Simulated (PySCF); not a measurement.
Species: C₄H₉NO₂.
InChI=1S/C4H9NO2/c1-4(2,3)5(6)7/h1-3H3

Torsions of this conformer, `[CH3:1][C:2]([CH3:3])([CH3:4])[N+:5](=[O:6])[O-:7]`: C1–C2–N5–O6 120°.

The closed-shell ground state was solved at several levels (PySCF, density fitting, gas phase, non-relativistic). Isolated species at its PBE0-D3(BJ)/def2-SVP geometry, gas phase.

```csv
level,basis functions,total energy (Eh),HOMO (eV),LUMO (eV),gap (eV),dipole (D)
LDA/pcSseg-1,164,-359.9713,-6.81,-2.88,3.93,3.61
PBE0/6-31G,81,-362.4252,-8.34,-1.56,6.78,3.96
PBE0/STO-3G,44,-357.8819,-4.32,2.26,6.58,2.73
"PBE0/6-311+G(2d,p)",243,-362.6660,-8.51,-1.62,6.89,3.83
B3LYP/pcSseg-1,164,-362.9328,-8.15,-1.80,6.35,3.75
```

Problem. Estimate the row for PBE0/6-31G*, a basis of 116 functions; the other rows only guide the guess.

Solution. Total energy -362.5488 Eh, HOMO -8.16 eV, LUMO -1.18 eV, gap 6.98 eV, dipole 3.60 D.

Problem. Over all these levels, which gives the widest orbital gap and which the narrowest?

Solution. PBE0/6-31G* (global hybrid, 25 % exact exchange) has the widest, 6.98 eV, and LDA/pcSseg-1 (LDA) the narrowest, 3.93 eV. Functional and basis both differ between the two, so the spread mixes both effects.

Problem. How much does the basis alone move the frontier levels among the 4 PBE0 rows (the withheld one included)?

Solution. The HOMO by 4.19 eV and the LUMO by 3.88 eV. By rising basis size (HOMO, LUMO in eV): STO-3G -4.32, 2.26; 6-31G -8.34, -1.56; 6-31G* -8.16, -1.18; 6-311+G(2d,p) -8.51, -1.62.

Problem. How far do the dipole and the HOMO energy spread over the levels?

Solution. The dipole runs from 2.73 to 3.96 D (mean 3.58 D) and the HOMO from -8.51 to -4.32 eV.

Wall times with 16 atoms in the input: PBE0/STO-3G NMR shielding, 3 s; PBE0/6-31G NMR shielding, 6.4 s; PBE0/6-31G* NMR shielding, 9 s; B3LYP/pcSseg-1 NMR shielding, 12 s; LDA/pcSseg-1 NMR shielding, 15 s; PBE0/6-311+G(2d,p) NMR shielding, 26 s. They ran on one thread of Intel Xeon 6975P-C. Each time covers all that its run computed. The hosts were shared, so the times are rough.
